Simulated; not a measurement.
**MP2, SCS-MP2 and SOS-MP2 from spin components**

System: CH3O, charge +1, singlet, geometry from GFN2-xTB. Level: MP2/6-31G* run with an electronic-structure code. Sums are taken with unrounded values, so a last digit can differ.

The input:
Input:
```yaml
crystal:
  periodic: [false, false, false]
  atoms:
    - {symbol: O, position_ang: [-0.10364914, -0.12932954, 0.58989088]}
    - {symbol: C, position_ang: [0.11172867, 0.04016533, -0.60083038]}
    - {symbol: H, position_ang: [0.14193939, 1.01608503, -1.10404748]}
    - {symbol: H, position_ang: [0.28838394, -0.85776849, -1.21133073]}
    - {symbol: H, position_ang: [-0.27150229, 0.63532785, 1.20123344]}
basis:
  gaussian:
    orbitals: 6-31G*
total_charge: 1
magnetization: {spin_polarized: false}
correlation: {method: mp2}
```

It gave an SCF energy of -114.153939 Eh, a same-spin correlation energy of -0.070672 Eh and an opposite-spin one of -0.216977 Eh.

Q: Work out the MP2, SCS-MP2 (6/5 and 1/3) and SOS-MP2 (1.3 and 0) correlation and total energies.

A: MP2: -0.216977 + (-0.070672) = -0.287649 Eh, total -114.441587 Eh, as the program printed. SCS-MP2: 1.2 × (-0.216977) + (-0.070672)/3 = -0.283930 Eh, total -114.437869 Eh. SOS-MP2: 1.3 × (-0.216977) = -0.282071 Eh, total -114.436009 Eh. Opposite spins carry 75 % of the MP2 correlation; same-spin pairs are already kept apart by exchange.
